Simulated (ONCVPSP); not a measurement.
# Ranking ONCV potentials for Ra (Z = 88)

All share these settings but for the change named:

```json
{
 "Element": "Ra",
 "Generator": "ONCVPSP 4.0.1",
 "Type": "optimised norm-conserving Vanderbilt (ONCV)",
 "Functional": "PBE",
 "Relativity": "non-relativistic",
 "Frozen core": "[Xe] 4f14 5d10",
 "Valence charge": "10",
 "Reference configuration": "6s2 6p6 7s1 (charge +1)",
 "Partial waves": "6s+7s: rc 3.35 bohr, ncon 3, nbas 7, qcut 4.4 1/bohr, 2 projectors; 6p: rc 2.10 bohr, ncon 3, nbas 7, qcut 3.4 1/bohr, 1 projector; d scattering state at 0.05 Ha: rc 3.05 bohr, ncon 4, nbas 8, qcut 2.8 1/bohr, 2 projectors, debl 2.9 Ha",
 "Local potential": "polynomial inside 2.00 bohr (lpopt 5, dvloc0 4 Ha)",
 "Core correction": "none"
}
```

Cutoff: the first of the cutoffs (Ha) at which the residual kinetic energy of the hardest occupied pseudo-wave falls to 1 and 0.1 mHa per electron; the density cutoff is not measured.

The base gives 21 Ha.

Of 8 variants that were run, those that failed, showed a ghost or another fault, or gave nearly equal values are left out.

**Question.** Rank these variants from softest to hardest (loose cutoff).
A. p: rc 3
B. p: rc 2.32
C. p: rc 1.9; local potential polynomial inside 1.90 bohr (lpopt 5, dvloc0 4 Ha)

**Answer.** A (5 Ha), B (8 Ha), C (32 Ha).

Timing: 4 timed runs behind this needed 4.1 to 4.2 s of wall time each, on one thread (processor not recorded).
